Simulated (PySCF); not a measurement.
Isomers of C4H13FSSi2, mass 168.026 u with the commonest isotopes. The calculation used PBE0/pcSseg-1 in PySCF (dipole) on a GFN2-xTB geometry, gas phase. One conformer each, none proved a minimum here; rigid rotors.

Problem. Order these by out-of-plane moment Σ m c² = (Ia + Ib − Ic)/2, smallest first.
A. `[CH3:1][C@@H:2]([CH2:3][SH:4])[Si@H:5]([F:6])[CH2:7][SiH3:8]` with C1–C2–C3–S4 67°, C2–C3–S4–H 83°, C1–C2–Si5–F6 -167°, C2–Si5–C7–Si8 167°
B. `[CH3:1][C:2]([CH3:3])([CH3:4])[Si@H:5]([F:6])[S:7][SiH3:8]` with C2–Si5–S7–Si8 158°
C. `[CH3:1][S:2][Si@@H:3]([F:4])[CH2:5][C@H:6]([CH3:7])[SiH3:8]` with C1–S2–Si3–F4 46°, S2–Si3–C5–C6 -168°, Si3–C5–C6–C7 -67°
D. `[CH3:1][S:2][Si@@H:3]([F:4])[CH2:5][C@@H:6]([CH3:7])[SiH3:8]` with C1–S2–Si3–F4 42°, S2–Si3–C5–C6 46°, Si3–C5–C6–C7 64°
E. `[CH3:1][S:2][SiH2:3][CH2:4][SiH2:5][C@@H:6]([CH3:7])[F:8]` with C1–S2–Si3–C4 -179°, S2–Si3–C4–Si5 164°, Si3–C4–Si5–C6 51°, C4–Si5–C6–C7 176°
F. `[CH3:1][CH2:2][Si@H:3]([CH2:4][F:5])[S:6][CH2:7][SiH3:8]` with C1–C2–Si3–C4 58°, C2–Si3–C4–F5 54°, C2–Si3–S6–C7 -60°, Si3–S6–C7–Si8 -177°

Solution. E (20.72 u·Å²), F (52.74 u·Å²), A (54.11 u·Å²), C (61.89 u·Å²), B (67.56 u·Å²), D (78.37 u·Å²).

Problem. Order these by rotational constant A, smallest first.
A. `[CH3:1][CH2:2][Si@H:3]([CH2:4][F:5])[S:6][CH2:7][SiH3:8]` with C1–C2–Si3–C4 58°, C2–Si3–C4–F5 54°, C2–Si3–S6–C7 -60°, Si3–S6–C7–Si8 -177°
B. `[CH3:1][C@@H:2]([CH2:3][SH:4])[Si@H:5]([F:6])[CH2:7][SiH3:8]` with C1–C2–C3–S4 67°, C2–C3–S4–H 83°, C1–C2–Si5–F6 -167°, C2–Si5–C7–Si8 167°
C. `[CH3:1][S:2][Si@@H:3]([F:4])[CH2:5][C@H:6]([CH3:7])[SiH3:8]` with C1–S2–Si3–F4 46°, S2–Si3–C5–C6 -168°, Si3–C5–C6–C7 -67°
D. `[CH3:1][S:2][Si@@H:3]([F:4])[CH2:5][C@@H:6]([CH3:7])[SiH3:8]` with C1–S2–Si3–F4 42°, S2–Si3–C5–C6 46°, Si3–C5–C6–C7 64°
E. `[CH3:1][S:2][SiH2:3][CH2:4][SiH2:5][C@@H:6]([CH3:7])[F:8]` with C1–S2–Si3–C4 -179°, S2–Si3–C4–Si5 164°, Si3–C4–Si5–C6 51°, C4–Si5–C6–C7 176°

Solution. D (2079 MHz), A (2182 MHz), B (2297 MHz), C (2652 MHz), E (2817 MHz).

Problem. Order these by rotational constant C, largest first.
A. `[CH3:1][S:2][Si@@H:3]([F:4])[CH2:5][C@@H:6]([CH3:7])[SiH3:8]` with C1–S2–Si3–F4 42°, S2–Si3–C5–C6 46°, Si3–C5–C6–C7 64°
B. `[CH3:1][C:2]([CH3:3])([CH3:4])[Si@H:5]([F:6])[S:7][SiH3:8]` with C2–Si5–S7–Si8 158°
C. `[CH3:1][CH2:2][Si@H:3]([CH2:4][F:5])[S:6][CH2:7][SiH3:8]` with C1–C2–Si3–C4 58°, C2–Si3–C4–F5 54°, C2–Si3–S6–C7 -60°, Si3–S6–C7–Si8 -177°
D. `[CH3:1][C@@H:2]([CH2:3][SH:4])[Si@H:5]([F:6])[CH2:7][SiH3:8]` with C1–C2–C3–S4 67°, C2–C3–S4–H 83°, C1–C2–Si5–F6 -167°, C2–Si5–C7–Si8 167°
E. `[CH3:1][S:2][SiH2:3][CH2:4][SiH2:5][C@@H:6]([CH3:7])[F:8]` with C1–S2–Si3–C4 -179°, S2–Si3–C4–Si5 164°, Si3–C4–Si5–C6 51°, C4–Si5–C6–C7 176°

Solution. B (603.0 MHz), A (499.1 MHz), D (486.6 MHz), C (451.8 MHz), E (410.5 MHz).

```
                      SMILES  point group  Ia (u·Å²)  Ib (u·Å²)  Ic (u·Å²)      κ  μa (D)  μb (D)  μc (D)
        CC[Si@H](CF)SC[SiH3]           C1     231.59     992.35    1118.47  -0.93    1.27    1.16    0.58
 CS[Si@@H](F)C[C@H](C)[SiH3]           C1     190.59    1062.84    1129.64  -0.97    0.21    0.71    0.80
CS[Si@@H](F)C[C@@H](C)[SiH3]           C1     243.07     926.28    1012.62  -0.94    0.02    0.20    0.95
    CC(C)(C)[Si@H](F)S[SiH3]           C1     227.49     745.80     838.17  -0.91    0.49    0.02    0.49
   CS[SiH2]C[SiH2][C@@H](C)F           C1     179.39    1093.14    1231.09  -0.96    1.72    0.02    0.54
 C[C@@H](CS)[Si@H](F)C[SiH3]           C1     220.00     926.75    1038.53  -0.94    0.94    2.08    0.73
```

Timing: 6 timed runs behind this (PBE0/pcSseg-1 NMR shielding; inputs of 21 atoms) took 34 s to 2.7 min of wall time each (median 2 min), on one thread of Arm Neoverse V2 or Intel Xeon at 2.5 GHz. The hosts were shared, so the times are rough.
